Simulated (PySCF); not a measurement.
Working out the ionisation energy of Rn

Rn [Rn] (1S) → Rn+ [Xe] 4f14 5d10 6s2 6p5 (2P). Calculation: PySCF 2.14, in aug-cc-pVTZ-PP with one added diffuse shell each of d, f type with ECP60MDF (6s5p5d3f, 67 functions); a scalar-relativistic core potential. Frozen: 5s2 5p6 5d10. Energies in hartree (1 hartree = 27.21139 eV):

| part | Rn (lower) | Rn+ (upper) |
| --- | --- | --- |
| UHF | -287.542782 | -287.147050 |
| CCSD correlation | -0.143300 | -0.117377 |
| (T) | -0.004691 | -0.003052 |

What does Hartree-Fock give?

(-287.147050) − (-287.542782) = 0.395732 hartree = 10.768 eV.

What do CCSD and CCSD(T) give?

The CCSD correlation energies differ by 0.025923 hartree = 0.705 eV and the triples by 0.001639 hartree = 0.045 eV, so CCSD gives 11.473 eV and CCSD(T) 11.518 eV.

Reference: 10.748 eV (measured; NIST Atomic Spectra Database, ionization energies), between the lowest levels; spin-orbit coupling is absent from the calculation.

What remains against the reference includes basis incompleteness, the frozen core and higher excitations.
